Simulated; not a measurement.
The same path of C$_{2}$H$_{6}$ClFMg (11 atoms, charge 0, multiplicity 1) was run twice with different band settings. Lost on the way: Mg1–C2, H5–F6. Made: C2–H5.

Computed with RKS PBE0-D4/STO-3G.

Relaxed end points:

```xyz
11
Properties=species:S:1:pos:R:3
Mg -0.822 1.134 -0.931
C 0.621 -0.208 -0.683
C 0.611 -0.958 0.676
Cl -1.976 2.504 -2.066
H -0.959 0.550 1.307
F -1.516 1.193 0.812
H 0.585 -0.978 -1.468
H 1.614 0.253 -0.785
H -0.321 -1.524 0.832
H 0.734 -0.274 1.536
H 1.429 -1.690 0.771
```

```xyz
11
Properties=species:S:1:pos:R:3
Mg -1.509 1.418 -0.358
C 1.169 -0.298 -0.384
C 0.105 -0.805 0.612
Cl -3.304 1.207 0.724
H 0.769 0.620 -0.904
F -0.198 1.808 -1.343
H 1.395 -1.076 -1.123
H 2.095 -0.052 0.149
H -0.834 -1.072 0.099
H -0.124 -0.047 1.380
H 0.435 -1.704 1.148
```

Common settings: spring 5.0 eV/Å²; optimiser quadratic models (default); start path through a guess of the saddle point; force threshold 0.03 eV/Å; end points relaxed.

| run | movable images | climbing image | iteration limit |
| --- | --- | --- | --- |
| 1 | 5 | yes | 60 |
| 2 | 8 | no | 58 |

What does each run give, and how far can it be trusted?

Run 1: converged after 17 iterations, highest image 0.154 eV above the first end. A vibrational analysis at the climbing image gives one clearly imaginary mode, 200i cm⁻¹: a first-order saddle point.
Run 2: converged after 34 iterations, highest image 0.082 eV above the first end. No image climbed, so the highest image needn't sit at the top of the path.
The orbitals stay closed-shell, which can raise the energy where a bond breaks towards radicals; this wasn't checked here. Limits of this set-up: minimal basis.

Wall time of the runs: PBE0-D4/STO-3G relaxation (2 runs, 11 atoms), 50 to 82 s each; PBE0-D4/STO-3G vibrational analysis, 2.1 min; PBE0-D4/STO-3G path search (2 runs, 11 atoms), 4 to 12 min each. They ran on one thread of Intel Xeon Platinum 8259CL (Skylake/Cascade Lake). Launch command: `dft run input.yaml --threads 1 --pin off --max-ram 2048MiB --backend cpu --events-out ev --progress --plain --runs-dir out`. This isn't a like-for-like benchmark. The hosts were shared with other jobs. The program was a development build.
